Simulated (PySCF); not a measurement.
Gas-phase reaction: C2HF5 + HF = 2 CHF3

Energies from PySCF, thermal terms from the rigid-rotor harmonic-oscillator model, ideal gas at 1 bar. † marks an energy on the PBE0/def2-TZVP geometry and frequencies; other levels use their own. MP2 freezes the core. 6-31G* has spherical d functions here. All species are closed-shell singlets. MP2 isn't extrapolated to the basis-set limit; its ΔH°(298 K) is -25.7 kJ in def2-SVP and -10.3 kJ in def2-TZVPP. The harmonic model lacks anharmonicity and excited electronic states, which grow with temperature; levels with a mode under 35 cm⁻¹ are left out. Internal rotation in C2HF5 is treated as a harmonic vibration of one conformer, which makes the entropy rough.

```csv
level,"ΔE electronic, kJ","ΔH°(298 K), kJ","ΔS°(298 K), J/K","ΔG°(2500 K), kJ"
HF/6-31G*,-65,-57,14,-48
HF/def2-TZVP†,-42,-37,12,-28
MP2/def2-SVP†,-31,-26,12,-16
MP2/def2-TZVPP†,-15,-10,12,-1
PBE0/def2-QZVP†,-23,-18,12,-8
r2SCAN/def2-TZVP†,-28,-23,12,-13
```
ΔH° is lowest at HF/6-31G* and highest at MP2/def2-TZVPP†. No reference value is set beside these.
